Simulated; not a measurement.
Cost and result for the atomization energy of C3H6BF (`BC1(F)CC1`) (11 atoms, 11 bonds).

Cartesian coordinates in Å:
```
B 1.140 -0.962 -0.652
C 0.377 -0.156 0.382
F 0.849 -0.130 1.675
C -1.139 -0.053 0.300
C -0.322 1.134 -0.022
H 0.715 -0.971 -1.770
H 2.129 -1.566 -0.368
H -1.623 -0.082 1.268
H -1.643 -0.589 -0.493
H -0.232 1.463 -1.048
H -0.252 1.912 0.728
```

Charge 0, multiplicity 1. All single points use the PBE0-D4/def2-TZVP geometry. Program: an electronic-structure code. All runs use 4 threads of an Arm Neoverse V2 on a shared host. Times are those of one run each, without the atoms' runs, and a repeat can differ threefold. Electronic energies, without spin–orbit coupling; frozen cores. CCSD(T)/CBS adds CCSD(T) − MP2 in def2-TZVPP to the MP2 limit, and its time is that of the two runs behind it. T1 = 0.011. B3LYP takes the VWN-RPA correlation (the form of Gaussian; ORCA's B3LYP/G). HSE06 is the plane-wave form, built on full-range PBE exchange.

CCSD(T)/CBS is a level of theory with its own doubt, some kJ/mol a heavy atom from the limit and from the frozen cores, so smaller differences don't rank the functionals.

| level | functions | wall time |
| --- | --- | --- |
| LDA (SPW92)/def2-TZVPP | 239 | 0.95 s |
| PBE-D4/def2-TZVPP (with forces) | 239 | 1.9 s |
| BHLYP-D4/def2-TZVPP | 239 | 1.9 s |
| HSE06-D4/def2-TZVPP | 239 | 2.2 s |
| CAM-B3LYP-D4/def2-TZVPP | 239 | 2.2 s |
| B3LYP-D4/def2-TZVPP (with forces) | 239 | 3.1 s |
| r2SCAN-D4/def2-TZVPP (with forces) | 239 | 3.4 s |
| CCSD(T)/def2-SVP | 100 | 3.6 s |
| B2PLYP/def2-TZVPP | 239 | 3.7 s |
| PBE-QIDH/def2-TZVPP | 239 | 3.8 s |
| MP2/def2-QZVPP | 465 | 17 s |
| CCSD(T)/def2-TZVPP | 239 | 100 s |
| CCSD(T)/CBS(def2) | – | 120 s |

Task: What atomization energy does each give, and how far from CCSD(T)/CBS? (Estimate.)

Result: The calculation gave: 
| level | atomization (kcal/mol) | difference from CCSD(T)/CBS | per bond |
| --- | --- | --- | --- |
| LDA (SPW92)/def2-TZVPP | 1195.2 | 161.8 | 14.7 |
| PBE-D4/def2-TZVPP (with forces) | 1066.7 | 33.3 | 3.0 |
| BHLYP-D4/def2-TZVPP | 1010.8 | -22.6 | -2.1 |
| HSE06-D4/def2-TZVPP | 1050.0 | 16.6 | 1.5 |
| CAM-B3LYP-D4/def2-TZVPP | 1045.3 | 11.9 | 1.1 |
| B3LYP-D4/def2-TZVPP (with forces) | 1039.1 | 5.7 | 0.5 |
| r2SCAN-D4/def2-TZVPP (with forces) | 1045.5 | 12.1 | 1.1 |
| CCSD(T)/def2-SVP | 994.9 | -38.5 | -3.5 |
| B2PLYP/def2-TZVPP | 1029.3 | -4.1 | -0.4 |
| PBE-QIDH/def2-TZVPP | 1039.4 | 6.0 | 0.5 |
| MP2/def2-QZVPP | 1045.4 | 12.0 | 1.1 |
| CCSD(T)/def2-TZVPP | 1010.7 | -22.7 | -2.1 |
| CCSD(T)/CBS(def2) | 1033.4 | 0.0 | 0.0 |

In def2-TZVPP, CCSD(T) changes the Hartree–Fock value by +233.9 kcal/mol (the triples alone add +14.5 kcal/mol) and MP2 changes it by +255.2 kcal/mol; breaking electron pairs costs correlation energy, which Hartree–Fock lacks. Leaving LDA and LC-ωPBE aside and taking each functional with its dispersion term where it has one, the values spread over 55.9 kcal/mol, from BHLYP-D4 to PBE-D4. LDA lies +132.8 kcal/mol from PBE without D4, its usual overbinding. From BLYP to BHLYP (50 % exact exchange), in def2-TZVPP and without D4, the atomization energy moves by −20.5 kcal/mol: exact exchange takes away binding that semilocal exchange gives to molecules.
